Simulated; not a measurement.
Reactions of C4H8Si (`C#CC[SiH2]C`).

Isolated molecules relaxed with PBE0-D4/def2-TZVP; ΔE leaves out vibrations. CCSD(T)/CBS is the MP2 limit (def2-TZVPP, def2-QZVPP) plus CCSD(T) − MP2 in def2-TZVPP, frozen cores. This one scheme is used for every species. For Se outer-core shells are correlated without core-valence functions, which leaves a few kJ/mol of doubt a bond. Scalar relativity is left out up to krypton. Each species was taken in one conformer, which may not be the lowest. Close contacts that the SMILES don't draw, and that count in the energies: H···Si 1.62 Å in `C[SiH2]C1[SiH2][SiH2]1`.

Order these by ΔE at CCSD(T)/CBS, lowest first. (Estimate.)
A. `C#CC[SiH2]C` + `O[SiH2]F` → `C[SiH2]O[SiH2]F` + `C#CC`
B. `C#CC[SiH2]C` + `C1[SiH2][SiH2]1` → `C[SiH2]C1[SiH2][SiH2]1` + `C#CC`
C. `C#CC[SiH2]C` + `CC(N)=O` → `C#CNC(C)=O` + `C[SiH2]C`
D. `C#CC[SiH2]C` + `[AlH2][SH]` → `C[SiH2]C[S][AlH2]` + acetylene
E. `C#CC[SiH2]C` + `BO` → `BOC[SiH2]C` + acetylene
F. `C#CC[SiH2]C` + `B[SeH]` → `B[Se][SiH2]C` + `C#CC`
G. `C#CC[SiH2]C` + `NCF` → `C[SiH2]NCF` + `C#CC`

A (-27.1 kcal/mol), F (-15.2 kcal/mol), G (-11.0 kcal/mol), B (+3.2 kcal/mol), C (+11.5 kcal/mol), D (+16.9 kcal/mol), E (+20.6 kcal/mol).

Largest T1 diagnostic: 0.015, for `C#CNC(C)=O`.

Wall-clock times of runs on species here: CCSD(T)/def2-QZVPP single point (4 runs), 10 s to 3.2 min each. They ran on 2 threads (processor not recorded). Development build of the program.
